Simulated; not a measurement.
Ra+, 87 electrons, occupied as [Rn] 7s0.5 7p0.5 (fractional occupations, a model configuration).

All-electron calculation, non-relativistic Kohn-Sham, r2SCAN, spin-polarised, spherical densities, point nucleus; open shells are filled with parallel spins first (spin-orbit coupling, left out, can overturn this in heavy ions); meta-GGA in the generalised Kohn-Sham scheme; relativity is left out, which matters for an element this heavy. Program: a radial shooting solver on a logarithmic mesh with Libxc functionals.

Energy parts (hartree):
part                       energy
total                 -23098.6006
kinetic                23093.7281
electron-nucleus      -54812.5217
Hartree                 9025.9386
exchange-correlation    -405.7456

Orbitals (lengths in bohr, moments of r in powers of bohr; <r^-3> diverges for s and p1/2; r(max) is where P^2 peaks):
| orbital | occ. | eigenvalue (hartree) | <r^2> | <r^-3> | r(max) |
|---|---|---|---|---|---|
| 1s up | 1 | -3368.557 | 0.0003949 | - | 0.01141 |
| 1s down | 1 | -3368.557 | 0.0003949 | - | 0.01141 |
| 2s up | 1 | -579.3261 | 0.006085 | - | 0.06181 |
| 2s down | 1 | -579.3260 | 0.006085 | - | 0.06181 |
| 2p up | 3 | -559.2862 | 0.004476 | 24470 | 0.04789 |
| 2p down | 3 | -559.2861 | 0.004476 | 24470 | 0.04789 |
| 3s up | 1 | -143.7279 | 0.03692 | - | 0.1675 |
| 3s down | 1 | -143.7278 | 0.03692 | - | 0.1675 |
| 3p up | 3 | -134.0555 | 0.03379 | 5490 | 0.1571 |
| 3p down | 3 | -134.0554 | 0.03379 | 5490 | 0.1571 |
| 3d up | 5 | -116.0205 | 0.02572 | 990.4 | 0.1230 |
| 3d down | 5 | -116.0204 | 0.02572 | 990.4 | 0.1230 |
| 4s up | 1 | -35.27030 | 0.1687 | - | 0.3676 |
| 4s down | 1 | -35.27009 | 0.1687 | - | 0.3676 |
| 4p up | 3 | -30.85942 | 0.1706 | 1380 | 0.3650 |
| 4p down | 3 | -30.85919 | 0.1706 | 1380 | 0.3650 |
| 4d up | 5 | -22.68344 | 0.1723 | 226.1 | 0.3539 |
| 4d down | 5 | -22.68319 | 0.1723 | 226.1 | 0.3539 |
| 4f up | 7 | -11.48698 | 0.1702 | 55.80 | 0.3053 |
| 4f down | 7 | -11.48673 | 0.1702 | 55.80 | 0.3053 |
| 5s up | 1 | -7.51536 | 0.7528 | - | 0.7726 |
| 5s down | 1 | -7.51484 | 0.7528 | - | 0.7727 |
| 5p up | 3 | -5.88170 | 0.8353 | 300.1 | 0.8012 |
| 5p down | 3 | -5.88116 | 0.8352 | 300.1 | 0.8012 |
| 5d up | 5 | -3.08325 | 1.103 | 39.42 | 0.8774 |
| 5d down | 5 | -3.08239 | 1.102 | 39.44 | 0.8774 |
| 6s up | 1 | -1.28478 | 3.961 | - | 1.712 |
| 6s down | 1 | -1.28277 | 3.980 | - | 1.713 |
| 6p up | 3 | -0.85497 | 5.102 | 44.64 | 1.894 |
| 6p down | 3 | -0.85315 | 5.074 | 44.59 | 1.896 |
| 6d up | 0 | -0.27592 | 12.86 | 3.023 | 2.575 |
| 7s up | 0.5 | -0.27197 | 26.71 | - | 4.440 |
| 6d down | 0 | -0.25261 | 11.01 | 3.564 | 2.519 |
| 7p up | 0.5 | -0.19354 | 35.70 | 4.900 | 5.131 |

The highest occupied level is 7p up at -5.267 eV. The configuration is held as typed, so some empty levels lie below it. The density falls to 0.001 e/bohr^3 at r = 4.85 bohr. Virial ratio -V/T = 2.00021. The spin density at the nucleus is 3.891 e/bohr^3 (1s 0.008, 2s 0.008, 3s 0.008, 4s 0.004, 5s 0.030, 6s 0.282, 7s 3.551). Summed over all electrons, <r^2> = 93.26 bohr^2, which gives a Langevin (diamagnetic) susceptibility term of -73.9 x 10^-6 cm^3/mol. Spin moment in Bohr magnetons: 1.

The calculation behind this needed 0.25 s (wall time) on one thread (processor not recorded).
